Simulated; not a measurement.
`O=C(CC(=O)C(F)(F)F)c1ccccc1`. Total charge 0; spin multiplicity 1. The structure was optimised at the PBE0-D4/def2-TZVP level. It is one conformer, not always the lowest.

```xyz
22

O     1.652   -0.510   -1.004
C     0.549   -0.413   -0.524
C    -0.684   -0.688   -1.379
C    -0.275   -0.986   -2.794
O    -0.117   -2.082   -3.236
C    -0.122    0.243   -3.725
F    -1.351    0.603   -4.136
F     0.406    1.288   -3.085
F     0.612   -0.026   -4.785
C     0.338   -0.044    0.897
C    -0.928    0.033    1.473
C    -1.068    0.379    2.807
C     0.056    0.652    3.572
C     1.322    0.578    3.004
C     1.463    0.230    1.674
H    -1.360    0.170   -1.337
H    -1.209   -1.562   -0.985
H    -1.814   -0.179    0.886
H    -2.055    0.435    3.250
H    -0.054    0.923    4.616
H     2.199    0.792    3.603
H     2.439    0.164    1.208
```

(1) What is the dipole moment at ωB97M-V/def2-TZVPP? (An estimate is asked.)

(2) And with PBE, r2SCAN, B3LYP? (Estimate.)

(3) Give the Mulliken charges with ωB97M-V, B3LYP, r2SCAN in def2-TZVPP. (An estimate is asked.)

Answers

(1) The program gave: 5.56 D, with components (-2.49, 1.33, 4.79) D in this frame, pointing from negative to positive charge.

(2) The program gave: PBE 5.48 D, r2SCAN 5.68 D, B3LYP 5.71 D.

(3) The program gave:
| atom | ωB97M-V | B3LYP | r2SCAN |
| --- | --- | --- | --- |
| O1 | -0.29 | -0.28 | -0.31 |
| C2 | 0.24 | 0.23 | 0.25 |
| C3 | -0.22 | -0.12 | -0.02 |
| C4 | 0.09 | 0.12 | 0.15 |
| O5 | -0.21 | -0.21 | -0.24 |
| C6 | 0.47 | 0.50 | 0.48 |
| F7 | -0.16 | -0.18 | -0.17 |
| F8 | -0.15 | -0.17 | -0.17 |
| F9 | -0.14 | -0.15 | -0.14 |
| C10 | 0.00 | -0.02 | 0.00 |
| C11 | -0.13 | -0.15 | -0.13 |
| C12 | -0.14 | -0.14 | -0.14 |
| C13 | -0.09 | -0.10 | -0.05 |
| C14 | -0.12 | -0.12 | -0.11 |
| C15 | -0.11 | -0.13 | -0.10 |
| H16 | 0.15 | 0.12 | 0.08 |
| H17 | 0.16 | 0.12 | 0.09 |
| H18 | 0.13 | 0.12 | 0.09 |
| H19 | 0.13 | 0.14 | 0.10 |
| H20 | 0.13 | 0.14 | 0.11 |
| H21 | 0.13 | 0.14 | 0.11 |
| H22 | 0.15 | 0.15 | 0.13 |

B3LYP here is the variant with VWN-RPA as its local correlation; programs differ in this.

Wall times of runs on this molecule (22 atoms): PBE0-D4/def2-TZVPP single point, 2.4 s; B97M-V/def2-TZVPP single point, 3.8 s; wB97M-V/def2-TZVPP single point, 4.5 s; PBE0-D4/def2-TZVP relaxation, 22 s. They ran on one NVIDIA H100 GPU, with 11 threads of AMD EPYC 7R13. The hosts were shared with other jobs. The program was a development build.
